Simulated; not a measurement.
The protactinium ion Pa44+, 47 electrons, occupied as [Kr] 4d10 4f1.

Calculated with a radial shooting solver on a logarithmic mesh with Libxc functionals: Dirac Kohn-Sham, PBEsol, spin-unpolarised, spherical densities, finite nucleus; open shells fill j = l - 1/2 first; Fermi nuclear charge, rms radius 5.6995 fm.

Energy parts (eV):
| part | energy |
|---|---|
| total | -709165.12 |
| kinetic | 869040.50 |
| electron-nucleus | -1732273.32 |
| Hartree | 164456.20 |
| exchange-correlation | -10388.50 |

Orbitals (lengths in bohr, moments of r in powers of bohr; <r^-3> diverges for s and p1/2; r(90%) holds 90 % of the orbital's charge):
| orbital | occ. | eigenvalue (eV) | <r^-3> | <r^2> | r(90%) |
|---|---|---|---|---|---|
| 1s1/2 | 2 | -114541.6 | - | 0.0002704 | 0.0257 |
| 2s1/2 | 2 | -22891.93 | - | 0.003990 | 0.0909 |
| 2p1/2 | 2 | -22156.98 | - | 0.002753 | 0.0788 |
| 2p3/2 | 4 | -18534.32 | 33940 | 0.003919 | 0.0922 |
| 3s1/2 | 2 | -7192.716 | - | 0.02550 | 0.219 |
| 3p1/2 | 2 | -6858.638 | - | 0.02289 | 0.211 |
| 3p3/2 | 4 | -6014.703 | 8526 | 0.02878 | 0.235 |
| 3d3/2 | 4 | -5481.524 | 1509 | 0.02160 | 0.211 |
| 3d5/2 | 6 | -5308.998 | 1171 | 0.02315 | 0.217 |
| 4s1/2 | 2 | -3073.276 | - | 0.1069 | 0.438 |
| 4p1/2 | 2 | -2923.405 | - | 0.1049 | 0.437 |
| 4p3/2 | 4 | -2665.668 | 2683 | 0.1250 | 0.475 |
| 4d3/2 | 4 | -2429.137 | 466.8 | 0.1182 | 0.470 |
| 4d5/2 | 6 | -2377.539 | 356.3 | 0.1238 | 0.480 |
| 4f5/2 | 1 | -2090.922 | 95.72 | 0.1027 | 0.449 |
| 4f7/2 | 0 | -2075.479 | 90.37 | 0.1048 | 0.453 |

The highest occupied level is 4f5/2 at -2090.9 eV. For comparison, the ionisation energy in NIST's Atomic Spectra Database is 2130 eV (theoretical). In exact Kohn-Sham theory the highest level is minus the ionisation energy, but local and semilocal functionals leave it too shallow, through self-interaction and a potential that decays too fast; potentials with the right tail come closer. The electron density at the nucleus is 5.709e+06 e/bohr^3. Summed over all electrons, <r^2> = 2.709 bohr^2, which gives a Langevin (diamagnetic) susceptibility term of -2.15 x 10^-6 cm^3/mol.

Beside tabulated values, note that spin-unpolarised runs miss the spin-polarisation part of the exchange energy of open shells.

The run behind this needed 0.12 s of wall time on one thread (processor not recorded).
